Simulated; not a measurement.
## Ligand exchange: C2H3ClGe + C2H5FSn → C2H3FGe + C2H5ClSn

Species: C2H3ClGe `C#[C][GeH2][Cl]`, singlet; C2H5FSn `C[CH2][Sn][F]`, singlet; C2H3FGe `C#[C][GeH2][F]`, singlet; C2H5ClSn `C[CH2][Sn][Cl]`, singlet. The partners trade Cl for F: Ge–Cl and Sn–F bonds give way to Ge–F and Sn–Cl.

Shapes, held fixed at every level: PBE0-D4/def2-TZVP. Flexible molecules stand in one conformer, not always the lowest. Programs: an electronic-structure code. The zero-point and thermal change to 298 K, harmonic and unscaled (PBE0-D4/def2-TZVP), is +1.1 kJ/mol.

```tsv
level	kind	ΔH(298 K) (kJ/mol)	less CCSD(T)/def2-TZVPP	core time (sum over the molecules)
HF/def2-SVP	Hartree–Fock	-34.1	-11.9	–
PBE-D4/def2-TZVPP	GGA	-16.0	+6.2	24 s
B3LYP-D4/def2-TZVPP	global hybrid	-20.7	+1.5	41 s
BHLYP-D4/def2-TZVPP	global hybrid	-24.9	-2.7	29 s
PBE0-D4/def2-TZVPP	global hybrid	-19.8	+2.4	28 s
B2PLYP/def2-TZVPP	double hybrid	-20.4	+1.8	53 s
CCSD/def2-SVP	coupled cluster or CI	-26.5	-4.3	–
CCSD(T)/def2-TZVPP	coupled cluster or CI	-22.2	0.0	19 min
```

The highest level, CCSD(T)/def2-TZVPP, gives ΔH(298 K) = -22.2 kJ/mol; the levels span -34.1 to -16.0. The column of differences is taken from that level and isn't an error. No measured value is set beside it here. For atoms past krypton def2 sets carry core potentials with scalar relativity. Relativity is left out for Ge. Outer-core shells of Ge, Sn are correlated, in sets that cover them unevenly. Core time is wall time times threads, on shared x86 and Arm servers, and rough.

Run times: 32 timed runs behind this (inputs of 7 to 9 atoms) took 1.1 s to 2.1 min of wall time each (median 3.2 s), on 2 to 4 threads of Arm Neoverse V1 (where recorded). For example: PBE-D4/def2-TZVPP single point (4 runs), 1.1 to 2.4 s each; PBE0-D4/def2-TZVP vibrational analysis (4 runs), 50 s to 1.9 min each. The times give a sense of scale, and aren't a controlled comparison. Some hosts were shared, so the times are rough. The program was a development build.
